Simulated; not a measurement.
The chlorine ion Cl15+, configuration [He] (the NIST ground configuration).

Calculated with a radial shooting solver on a logarithmic mesh with Libxc functionals: scalar-relativistic Kohn-Sham, LDA (Slater exchange, Perdew-Wang correlation), spin-polarised, spherical densities, finite nucleus; Fermi nuclear charge, rms radius 3.3654 fm.

Energy parts (Ry):
total: -556.60021
kinetic: 560.45080
electron-nucleus: -1140.39039
Hartree: 41.70365
exchange-correlation: -18.36427

Orbitals (lengths in bohr, moments of r in powers of bohr):
| orbital | occ. | eigenvalue (Ry) | <1/r> | <r> | <r^2> | <r^4> |
|---|---|---|---|---|---|---|
| 1s | 2 | -260.4505 | 16.77 | 0.09011 | 0.01088 | 0.0003006 |
| 2s | 0 | -60.48650 | 4.003 | 0.3739 | 0.1634 | 0.04409 |
| 2p | 0 | -58.73590 | 3.941 | 0.3187 | 0.1223 | 0.02825 |

The highest occupied level is 1s at -3543.6 eV. The electron density at the nucleus is 3343 e/bohr^3 (large components only).

Cost: the calculation behind this took 0.23 s of wall time on one thread (processor not recorded).
